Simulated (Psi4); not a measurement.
C$_{6}$H$_{8}$ (SMILES C1=CCCC=C1), singlet, at a GFN2-xTB geometry. Base run: MP2/3-21G run with Psi4.

Input for Psi4:
```
memory 2 GB

molecule mol {
0 1
  C     0.334154   -1.320949    0.370251
  C     1.346413   -0.526377    0.030314
  C     1.121701    0.886668   -0.215467
  C    -0.113014    1.353231   -0.386841
  C    -1.292706    0.425692   -0.374388
  C    -1.049167   -0.767555    0.550070
  H     0.484302   -2.368487    0.586877
  H     2.353911   -0.904353   -0.062995
  H     1.982519    1.537378   -0.262315
  H    -0.300205    2.395361   -0.600687
  H    -1.456725    0.070233   -1.399832
  H    -2.194820    0.957874   -0.067789
  H    -1.797450   -1.540659    0.367281
  H    -1.155821   -0.451608    1.595820
}

set basis 3-21g
set reference rhf

energy('mp2')
print_variables()
```

Variants of this job, named by their change:

```
change                          ΔE vs base (mEh)  MP2 correlation (Eh)  basis functions  core-seconds (rough)
------------------------------  ----------------  --------------------  ---------------  --------------------
base                                       0.000              -0.53729               70                     4
method = lccd                            -67.119              -0.53740               70                    20
method = mp3                             -36.393              -0.53729               70                     6
puream = off                              -0.058              -0.53735               70                     4
method = omp2                             -5.313              -0.53729               70                    10
puream = on                                0.042              -0.53728               70                     4
method = cepa(1)                         -59.732              -0.53740               70                    20
method = scs-mp2                           0.446              -0.53740               70                     5
method = dlpno-mp2                         0.220              -0.53707               70                     7
scf_type = pk; mp2_type = conv            -0.151              -0.53740               70                     5
```
